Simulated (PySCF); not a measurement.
CF, charge +1, singlet, at the geometry optimised at the base level (a state made from the parent by changing its charge). Base run: PBE0/3-21G, frequencies run with PySCF.

Input for PySCF:
```python
from pyscf import gto, scf, dft
from pyscf.hessian import thermo

mol = gto.Mole()
mol.atom = '''
    C    -0.000000   -0.000000   -0.726641
    F     0.000000    0.000000    0.484428
'''
mol.basis = '3-21g'
mol.charge = 1
mol.spin = 0
mol.verbose = 3
mol.build()

mf = dft.RKS(mol)
mf.xc = 'pbe0'
mf.kernel()
hess = mf.Hessian().kernel()
freq = thermo.harmonic_analysis(mf.mol, hess)
print('frequencies / cm-1', freq['freq_wavenumber'].round(1))
th = thermo.thermo(mf, freq['freq_au'], 298.15, 101325)
thermo.dump_thermo(mf.mol, th)
```

Variants of this job, named by their change:

| change | lowest frequency (cm⁻¹, imaginary negative) | highest frequency (cm⁻¹) | ZPE (kcal/mol) | G - E (kcal/mol) | S (cal/mol/K) | symmetry number |
|---|---|---|---|---|---|---|
| base | 1622 | 1622 | 2.32 | -9.90 | 47.9 | 1 |
| temperature (K) = 400 | 1622 | 1622 | 2.32 | -14.89 | 50.0 | 1 |
| geometry = the start, not optimised at this level | 2101 | 2101 | 3.00 | -9.13 | 47.7 | 1 |
| pressure (Pa) = 1000000 | 1622 | 1622 | 2.32 | -8.54 | 43.4 | 1 |
| basis, same geometry = def2-TZVP | 1455 | 1455 | 2.08 | -10.14 | 47.9 | 1 |
| geometry = optimised, then displaced by 0.05 Å | 1493 | 1493 | 2.13 | -10.11 | 48.0 | 1 |
| rotations projected out = off | -18 | 1622 | 2.32 | -9.90 | 47.9 | 1 |
| basis, same geometry = STO-3G | (withheld) | (withheld) | (withheld) | (withheld) | 47.9 | 1 |
| grids.level = 1 | 1623 | 1623 | 2.32 | -9.90 | 47.9 | 1 |

**Question.** Some entries are withheld; supply them.

**Answer.** 
- basis, same geometry = STO-3G, lowest frequency (cm⁻¹, imaginary negative): 1859
- basis, same geometry = STO-3G, highest frequency (cm⁻¹): 1859
- basis, same geometry = STO-3G, ZPE (kcal/mol): 2.66
- basis, same geometry = STO-3G, G - E (kcal/mol): -9.56

Harmonic values, unscaled, for an ideal gas; the base geometry was optimised at the base level, and rows that don't name a geometry use it.
